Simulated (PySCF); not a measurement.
## Ra2OF2 at several levels of theory

Computed with PySCF 2.14.0 (density fitting, no spin-orbit coupling) at the geometry relaxed with BP86:

```xyz
5
Ra2OF2 (singlet)
Ra    0.7354   -0.1437    2.3386
Ra    0.7354   -0.1437   -2.3386
O     1.0581   -0.2068    0.0000
F    -1.5231    0.2976    2.6863
F    -1.5231    0.2976   -2.6863
```

| level | basis | state | HOMO (eV) | gap (eV) | charge on Ra1 (e) | dipole about the centre of mass (D) | largest force component (eV/Å) |
| --- | --- | --- | --- | --- | --- | --- | --- |
| BP86 | Ra CRENBL with ECP78, O def2-SVP, F def2-SVP | singlet | -4.07 | 2.29 | 0.92 | 10.85 | 0.02 |
| wB97X | the same | singlet | -7.25 | 7.36 | 1.07 | 12.06 | 0.28 |
| BLYP | the same | singlet | -3.88 | 1.99 | 0.90 | 10.79 | 0.25 |
| HF | the same | singlet | -8.25 | 8.32 | 1.33 | 13.26 | 0.42 |
| BP86 | Ra CRENBL with ECP78, O def2-TZVP, F def2-TZVP | singlet | -4.29 | 2.55 | 1.24 | 11.90 | 0.38 |
| BP86 | Ra cc-pVDZ-X2C, O x2c-SVPall, F x2c-SVPall | singlet | -4.32 | 2.41 | 0.86 | 10.98 | 0.24 |

Charges are Mulliken's, which hang on the basis. The relaxation used the grid (50, 194), these runs (75, 302) or, all-electron (x2c bases, spin-free X2C Hamiltonian), (99, 590).

Q: What does M06-L with Ra CRENBL with ECP78, O def2-SVP, F def2-SVP give here?

A: state singlet, HOMO (eV) -3.63, gap (eV) 2.62, charge on Ra1 (e) 1.09, dipole about the centre of mass (D) 11.75, largest force component (eV/Å) 0.33. Time: 7.4 s on 2 threads of Arm Neoverse V1, on a shared host, from an already converged density.

In the first row's basis the gap widens with exact exchange: 2.0 to 2.6 eV for BLYP, BP86, M06-L (none); 7.4 to 8.3 eV for wB97X, Hartree–Fock (rising or full at long range).

A rough frequency check found unstable modes, so the relaxed geometry is probably a saddle point.
